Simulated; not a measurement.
Results of a calculation; reference values are marked as such.
Po, configuration [Hg] 6p4. Code: a radial shooting solver on a logarithmic mesh with Libxc functionals. Model: scalar-relativistic Kohn-Sham, PBEsol, spin-polarised, spherical densities, finite nucleus; open shells are filled with parallel spins first (spin-orbit coupling, left out, can overturn this in heavy ions); Fermi nuclear charge, rms radius 5.5628 fm.

Radial electron density D(r) = 4 pi r^2 rho(r):

r (bohr),D(r) (e/bohr),spin D(r)
0.002772,51.58,-0.000116
0.003227,60.70,-0.000108
0.003757,70.52,-0.0000796
0.004409,81.30,-0.0000122
0.005132,91.45,0.000110
0.005975,100.9,0.000319
0.006956,108.9,0.000659
0.008162,115.0,0.00122
0.009502,117.9,0.00204
0.01106,117.7,0.00321
0.01288,114.8,0.00484
0.01499,110.3,0.00699
0.01759,105.9,0.00982
0.02048,104.6,0.0129
0.02384,108.4,0.0160
0.02776,118.2,0.0184
0.03232,132.7,0.0193
0.03792,148.7,0.0175
0.04415,158.9,0.0126
0.05139,159.4,0.00551
0.05983,150.0,-0.00137
0.06965,136.0,-0.00403
0.08174,126.3,0.00162
0.09516,129.0,0.0147
0.1108,141.1,0.0287
0.129,150.9,0.0331
0.1501,145.7,0.0220
0.1762,122.5,0.00321
0.2051,97.60,-0.000208
0.2388,86.78,0.0227
0.278,92.95,0.0550
0.3236,102.3,0.0613
0.3798,98.20,0.0269
0.4421,78.56,-0.00305
0.5147,54.81,0.0245
0.5992,38.21,0.107
0.6975,30.91,0.168
0.8186,27.68,0.129
0.9529,23.78,0.0187
1.109,18.22,-0.0401
1.291,12.65,0.0631
1.516,8.322,0.346
1.764,5.801,0.667
2.054,4.259,0.894
2.391,3.151,0.943
2.784,2.220,0.818
3.267,1.391,0.580
3.803,0.7892,0.347
4.427,0.3890,0.172
5.154,0.1646,0.0704
6,0.05908,0.0235
7.041,0.01635,0.00572
8.197,0.003814,0.00110
9.543,0.0006826,0.000140

D(r) has 4 maxima, at r = 0.0101, 0.0482, 0.133, 0.340 bohr, and minima at 0.0198, 0.0851, 0.241 bohr, inside which lie 1.86, 10.92, 30.03 electrons.

Run time: the run behind this took 0.4 s (wall time) on one thread (processor not recorded).
